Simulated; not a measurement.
Total energies of TaS(OiPr)3 (C₉H₂₁O₃STa) from the program at PBE-D4/def2-TZVP, gas phase (1 Eh = 27.2114 eV = 2625.5 kJ/mol). The reference geometry is relaxed at PBE-D4/def2-SVP.

| state | geometry | energy (Eh) |
| --- | --- | --- |
| charge 0 singlet | reference | -1036.14180 |
| charge 1 doublet | reference | -1035.83717 |
| charge 1 doublet | relaxed at PBE-D4/def2-SVP | -1035.85606 |
| charge -1 doublet | reference | -1036.11422 |
| free Ta atom (quartet) | – | -56.85725 |
| free S atom (triplet) | – | -397.93833 |
| free O atom (triplet) | – | -75.00967 |
| free C atom (triplet) | – | -37.79597 |
| free H atom (doublet) | – | -0.49962 |

In the def2 sets Ta takes a core potential; there is no spin–orbit coupling. Single mean-field runs in def2-TZVP are fitted with def2-universal-jkfit.

Task: Work out the vertical ionisation energy to the doublet.

Result: E(charge 1 doublet) − E(charge 0 singlet) = -1035.83717 − (-1036.14180) = 0.30463 Eh = 8.29 eV. For comparison, −ε of the highest occupied level is 5.84 eV at this level, 2.45 eV less.

Task: Work out the vertical electron affinity, to the doublet.

Result: E(charge 0 singlet) − E(charge -1 doublet) = -1036.14180 − (-1036.11422) = -0.02758 Eh = -0.75 eV; negative, so the extra electron isn't bound. The basis lacks diffuse functions, which makes affinities too small.

Task: Give the fundamental gap IE − EA, the Mulliken electronegativity (IE + EA)/2 and the hardness (IE − EA)/2.

Result: From the values in Eh: IE − EA = 0.30463 − (-0.02758) = 0.33221 Eh = 9.04 eV; (IE + EA)/2 = 3.77 eV; (IE − EA)/2 = 4.52 eV. The HOMO–LUMO gap of the same run is 4.26 eV, 4.78 eV smaller than the fundamental gap.

Task: How much does the charge 1 doublet relax, and what is the adiabatic ionisation energy?

Result: Relaxation: -1035.83717 − (-1035.85606) = 0.01889 Eh = 0.51 eV. Adiabatic ionisation energy: 0.28574 Eh = 7.78 eV, without zero-point energy. 

Task: What is the binding energy per atom against free atoms?

Result: Atoms: 1 × (-56.85725) + 1 × (-397.93833) + 3 × (-75.00967) + 9 × (-37.79597) + 21 × (-0.49962) = -1030.48034 Eh. Binding: -1030.48034 − (-1036.14180) = 5.66146 Eh = 154.06 eV, or 4.40 eV for each of 35 atoms (no zero-point energy, no counterpoise term).

At PBE-D4/def2-TZVP the gap within one spin of the charge 1 doublet nearly closes, so an electron or hole may be smeared out by delocalisation error. At PBE-D4/def2-TZVP the gap within one spin of the charge -1 doublet nearly closes, so an electron or hole may be smeared out by delocalisation error. At PBE-D4/def2-TZVP the highest occupied level of the charge -1 doublet lies above zero (up to 2.91 eV). By energy differences it is unbound by 0.75 eV (vertical, to the charge 0 singlet, at PBE-D4/def2-TZVP) and held by the finite basis.

Run times: 4 timed runs behind this (PBE-D4/def2-TZVP single point; inputs of 35 atoms) took 3.2 to 9.5 s of wall time each, on one NVIDIA H100 GPU, with 2 threads of AMD EPYC 7R13. Launch command: `dft run in.yaml --threads 2 --pin off --events-out ev --progress --plain --max-ram 22528MiB --backend cuda --devices 0, --max-vram 18GiB`. The hosts and some GPUs were shared, so the times are rough. The program was a development build.
